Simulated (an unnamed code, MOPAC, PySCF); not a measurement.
Quantity: isomer energy relative to the lowest isomer of its set, in kcal/mol, for 18 gas-phase cases. Each level is set beside frozen-core CCSD(T)/cc-pVTZ (unnamed code) at the same geometry; that level has limits of its own, so these are differences and not errors against nature. The cases were drawn at random from main-group species without core potentials whose T1 diagnostic is under 0.02 (0.04 for open shells) and whose DFT solution showed no instability where it was tested. HF, MP2 and DFT values come from PySCF or the unnamed code, semi-empirical ones (differences of heats of formation) from MOPAC.

```tsv
case	reference level	PBE-D3(BJ)/def2-TZVP
`NC1C=C1` against `CCC#N`	60.9	53.4
`B1=CO1` against `B=C=O`	22.8	15.9
`[SiH3]C[SiH3]` against `C[SiH2][SiH3]`	0.20	2.56
`[C-]#[N+]S` against `N#CS`	30.4	30.5
`BC(=C)CC#N` against `B/C(C#N)=C/C`	7.23	9.63
`BCC` against `CBC`	14.4	15.5
`NC[SiH2][SiH3]` against `C[SiH2]N[SiH3]` (C–Si–N–Si torsion 75°)	44.8	40.0
`B/C=C/CC#N` against `B/C(C#N)=C/C`	6.34	8.09
`C/C(C#N)=C/[SiH3]` against `C/C=C(/[SiH3])C#N`	2.21	2.79
`N[Si](O)([SiH3])[SiH3]` against `N[Si@@H](O)[SiH2][SiH3]`	3.34	2.74
`C=C/C([SiH3])=C\Cl` (C–C–C–Si torsion 0°) against `C=C/C(Cl)=C/[SiH3]` (C–C–C–Cl torsion 0°)	0.84	0.66
`C=C=NC` against `CCC#N`	33.7	24.5
`C/C=C(\[SiH3])C#N` against `C/C=C(/[SiH3])C#N`	2.05	1.92
`COS` (C–O–S–H torsion 81°) against `OCS` (H–O–C–S torsion 52°, O–C–S–H torsion 65°)	21.7	20.2
`N#C/C=C\C[SiH3]` against `C/C=C(/[SiH3])C#N`	1.65	1.28
`CS[C]=O` (C–S–C–O torsion 180°) against `CC(=O)[S]`	6.66	7.31
`B/C=C\CC#N` against `B/C(C#N)=C/C`	7.91	9.37
`BC/C=C\C#N` against `B/C(C#N)=C/C`	7.57	7.46
```

```tsv
level	cases	mean signed difference	mean absolute difference	largest
B3LYP-D3(BJ)/def2-TZVP	9	-1.25	1.64	-6.66
CAM-B3LYP-D3(BJ)/def2-TZVP	5	+0.43	0.48	+0.97
PBE-D3(BJ)/def2-TZVP	18	-1.15	2.32	-9.19
PBE0-D4/def2-TZVP	4	-3.70	4.41	-7.32
TPSSh-D3(BJ)/def2-TZVP	7	+1.21	1.42	+4.10
frozen-core MP2/cc-pVTZ	18	+0.69	1.03	+3.79
B3LYP/3-21G	18	+2.48	3.65	+17.3
B3LYP/6-311+G**	18	+0.32	1.74	+8.02
B3LYP/6-31G*	18	+0.49	2.13	+6.88
B3LYP/LANL2DZ	10	+1.10	3.51	+11.5
BP86/6-31G*	18	+0.13	2.63	-8.08
M06-2X/6-31G*	18	-0.15	0.99	-2.66
PBE/6-31G*	18	+0.10	2.85	-9.46
SVWN5/6-31G*	18	-0.85	3.66	-11.4
frozen-core MP2/6-31G*	18	+1.35	1.75	+6.18
HF/3-21G	18	+2.83	4.34	+23.3
HF/6-31G*	18	+1.01	1.99	+10.4
HF/STO-3G	17	+1.63	5.54	+23.8
HF/cc-pVTZ	18	+0.40	1.53	-5.55
AM1	18	-5.08	6.20	-35.6
PM3	18	-6.16	7.30	-37.4
PM6	18	-3.70	6.10	-16.9
PM7	18	-1.51	4.36	-11.9
```

PBE-D3(BJ)/def2-TZVP lies farthest off for `C=C=NC` against `CCC#N` (-9.19 kcal/mol); `NC1C=C1` against `CCC#N` (-7.46 kcal/mol); `B1=CO1` against `B=C=O` (-6.91 kcal/mol). It lies closest for `[C-]#[N+]S` against `N#CS` (+0.09 kcal/mol); `BC/C=C\C#N` against `B/C(C#N)=C/C` (-0.11 kcal/mol); `C/C=C(\[SiH3])C#N` against `C/C=C(/[SiH3])C#N` (-0.12 kcal/mol).
